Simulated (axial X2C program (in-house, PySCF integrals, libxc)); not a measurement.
# Curves of ClMdCl from open-shell CI on f13 s0

Calculated with an axial X2C code built on PySCF integrals: two-component X2C with atomic mean-field Coulomb and Gaunt terms, basis Cl dyall-av3z, Md dyall-v3z (cores contracted in-house). Orbitals come from Hartree–Fock averaged over the configuration Md f13 s0; CI then distributes these electrons over the f, s shells of Md.

Scan along the symmetric stretch (R is each bond); masses Cl 34.969 u, Md 258.098 u, Cl 34.969 u. Energies in cm⁻¹ from the lowest point; levels are followed by energy order within each Ω. Lowest level at 2.627 Å: 100% f13.

```csv
R (Å),(1)Ω=1/2,(1)Ω=3/2,(1)Ω=5/2,(1)Ω=7/2,(2)Ω=1/2
2.443,2898,3909,5258,6977,19022
2.535,570,1516,2838,4554,16682
2.627,0,878,2154,3832,16096
2.732,876,1677,2887,4498,16953
2.837,2873,3600,4739,6266,18929
2.955,5984,6637,7692,9118,22020
3.100,10549,11120,12074,13373,26560
```

Fit the curves (1)Ω=1/2, (1)Ω=3/2, (1)Ω=5/2, (1)Ω=7/2, (2)Ω=1/2 near their minima.

From the open-shell CI curves, Te from the lowest:

```tsv
level	Te (cm⁻¹)	Re (Å)	ωe (cm⁻¹)
(1)Ω=1/2	0	2.617	272.3
(1)Ω=3/2	883	2.622	270.0
(1)Ω=5/2	2161	2.626	267.0
(1)Ω=7/2	3839	2.630	263.0
(2)Ω=1/2	16098	2.619	271.6
```

Without dynamic correlation distances can be off by several hundredths of an Å (long for ionic bonds, short for multiple bonds) and the wavenumbers are rough.

The 5 lowest curves are shown; the next is (2)Ω=3/2, from 17365 cm⁻¹.

Dynamic correlation is missing, so gaps between terms are too wide and other configurations may lie lower; the lowest level listed is that of this model, not necessarily the ground state. At most 4 roots were kept for each Ω > 0 (twice that for Ω = 0) within 2.2 eV of the lowest, so higher up levels can be missing between those listed; levels with Ω > 0 are doubly degenerate and listed once, Ω = 0 levels singly. States that fill the shells left empty in the average are placed too high. The molecule was held linear; bending was not examined.

Run times: 9 timed runs behind this (inputs of 3 atoms) took 5.4 s to 1.9 min of wall time each (median 9.1 s), on one thread of Arm Neoverse V1. The hosts were shared with other jobs, which can slow a run.
